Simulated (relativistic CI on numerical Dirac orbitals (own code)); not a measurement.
Hs81+: q coefficients and field-shift factors

These numbers are calculated, not measured: Dirac-Coulomb-Breit CI, KLI orbitals optimised for each configuration, derivatives by finite differences, unscaled Slater integrals, QED left out (own radial code, finite nucleus).

CI space (outside the closed core [Ne]): 3s²3p⁶3d⁹, 3s²3p⁵3d¹⁰, 3s3p⁶3d¹⁰, 3s²3p⁶3d⁸4s, 3s²3p⁶3d⁸4p, 3s²3p⁶3d⁸4d, 3s²3p⁴3d¹⁰4s, 3s²3p⁵3d⁹4s. Levels of other configurations are missing.

With x = (α/α₀)² − 1 an excitation energy changes as ω = ω₀ + qx; K = 2q/ω₀ is the relative enhancement. Terms are leading LS components, so labels can repeat. The field-shift factor is F = δν/δ⟨r²⟩ for the transition from the lowest level.

Lowest level 3s²3p⁶3d⁹ ²D5/2.

```tsv
Level	ω₀ (cm⁻¹)	q (cm⁻¹)	F (GHz/fm²)
3s²3p⁶3d⁹ ²D3/2	3239717	3.38e+06	701
3s²3p⁵3d¹⁰ ²P°3/2	8485881	3.924e+06	1350
3s²3p⁵3d¹⁰ ²P°1/2	26433758	3.425e+07	-41400
3s3p⁶3d¹⁰ ²S1/2	30197857	3.486e+07	-221000
3s²3p⁶3d⁸4s ⁴F9/2	30444386	-1.364e+07	83600
3s²3p⁶3d⁸4s ²F7/2	30491535	-1.362e+07	83400
3s²3p⁶3d⁸4s ²D5/2	30582670	-1.362e+07	83500
3s²3p⁶3d⁸4s ²D3/2	30608038	-1.36e+07	83500
3s²3p⁶3d⁸4s ²S1/2	30882526	-1.324e+07	82500
3s²3p⁶3d⁸4p ⁴D°7/2	32024750	-1.321e+07	18700
3s²3p⁶3d⁸4p ²G°9/2	32042359	-1.321e+07	18600
3s²3p⁶3d⁸4p ²P°3/2	32160483	-1.319e+07	18700
3s²3p⁶3d⁸4p ²F°5/2	32170173	-1.319e+07	18700
3s²3p⁶3d⁸4p ²P°1/2	32464620	-1.316e+07	18700
3s²3p⁶3d⁸4s ⁴F7/2	33685303	-1.023e+07	84300
3s²3p⁶3d⁸4s ⁴F5/2	33701157	-1.022e+07	84200
3s²3p⁶3d⁸4s ⁴P5/2	33817721	-1.022e+07	84200
3s²3p⁶3d⁸4s ⁴P3/2	33832242	-1.021e+07	84200
3s²3p⁶3d⁸4s ²G9/2	33862054	-1.025e+07	84300
3s²3p⁶3d⁸4s ²G7/2	33878263	-1.024e+07	84200
3s²3p⁶3d⁸4s ⁴P3/2	33899520	-1.019e+07	84200
3s²3p⁶3d⁸4s ²P1/2	33929969	-1.018e+07	84200
3s²3p⁶3d⁸4p ⁴G°7/2	35261409	-9.815e+06	19300
```

At this charge energies of transitions that change n are usually good to better than 1 %, and those within a shell (Δn = 0) to a few per cent.

Question: Which transition from the lowest level has the largest |K|?

Answer: 3s²3p⁵3d¹⁰ ²P°1/2 at 26433758 cm⁻¹, K = 2.59.
